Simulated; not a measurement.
Species: At5+. Configuration: [Hg].

Calculated with a radial shooting solver on a logarithmic mesh with Libxc functionals: Dirac Kohn-Sham, BLYP, spin-unpolarised, spherical densities, finite nucleus; Fermi nuclear charge, rms radius 5.5391 fm.

Energy parts (hartree):
| part | energy |
|---|---|
| total | -22915.4489 |
| kinetic | 27017.5848 |
| electron-nucleus | -58109.4829 |
| Hartree | 8591.4897 |
| exchange-correlation | -415.0405 |

Orbitals (lengths in bohr, moments of r in powers of bohr; <r^-3> diverges for s and p1/2; r(max) is where P^2 peaks):
| orbital | occ. | eigenvalue (hartree) | <r> | <1/r> | <r^-3> | r(max) |
|---|---|---|---|---|---|---|
| 1s1/2 | 2 | -3518.224 | 0.01529 | 107.1 | - | 0.009301 |
| 2s1/2 | 2 | -638.9420 | 0.06359 | 26.67 | - | 0.05456 |
| 2p1/2 | 2 | -614.8917 | 0.05196 | 26.64 | - | 0.03964 |
| 2p3/2 | 4 | -519.3269 | 0.06125 | 20.80 | 26580 | 0.04771 |
| 3s1/2 | 2 | -157.3990 | 0.1653 | 9.766 | - | 0.1536 |
| 3p1/2 | 2 | -146.4234 | 0.1559 | 9.681 | - | 0.1428 |
| 3p3/2 | 4 | -124.8814 | 0.1728 | 8.150 | 6371 | 0.1590 |
| 3d3/2 | 4 | -106.8792 | 0.1498 | 8.051 | 1123 | 0.1231 |
| 3d5/2 | 6 | -102.3483 | 0.1548 | 7.719 | 901.7 | 0.1274 |
| 4s1/2 | 2 | -38.60280 | 0.3632 | 4.163 | - | 0.3440 |
| 4p1/2 | 2 | -33.77249 | 0.3632 | 4.055 | - | 0.3408 |
| 4p3/2 | 4 | -28.39088 | 0.3983 | 3.526 | 1601 | 0.3733 |
| 4d3/2 | 4 | -20.52845 | 0.4000 | 3.335 | 259.1 | 0.3631 |
| 4d5/2 | 6 | -19.52471 | 0.4110 | 3.218 | 202.9 | 0.3728 |
| 4f5/2 | 6 | -9.27774 | 0.4147 | 2.906 | 46.56 | 0.3253 |
| 4f7/2 | 8 | -9.03885 | 0.4206 | 2.862 | 43.97 | 0.3297 |
| 5s1/2 | 2 | -8.83365 | 0.7885 | 1.772 | - | 0.7367 |
| 5p1/2 | 2 | -7.10235 | 0.8331 | 1.656 | - | 0.7668 |
| 5p3/2 | 4 | -5.99925 | 0.9176 | 1.463 | 325.0 | 0.8411 |
| 5d3/2 | 4 | -3.51946 | 1.085 | 1.213 | 39.09 | 0.9470 |
| 5d5/2 | 6 | -3.37105 | 1.118 | 1.171 | 30.11 | 0.9743 |
| 6s1/2 | 2 | -2.53156 | 1.781 | 0.7337 | - | 1.645 |

The highest occupied level is 6s1/2 at -68.887 eV. The density falls to 0.001 e/bohr^3 at r = 3.13 bohr. For comparison, the ionisation energy in NIST's Atomic Spectra Database is 72 eV (theoretical). In exact Kohn-Sham theory the highest level is minus the ionisation energy, but local and semilocal functionals leave it too shallow, through self-interaction and a potential that decays too fast; potentials with the right tail come closer.

The calculation behind this took 0.16 s on one thread (processor not recorded).
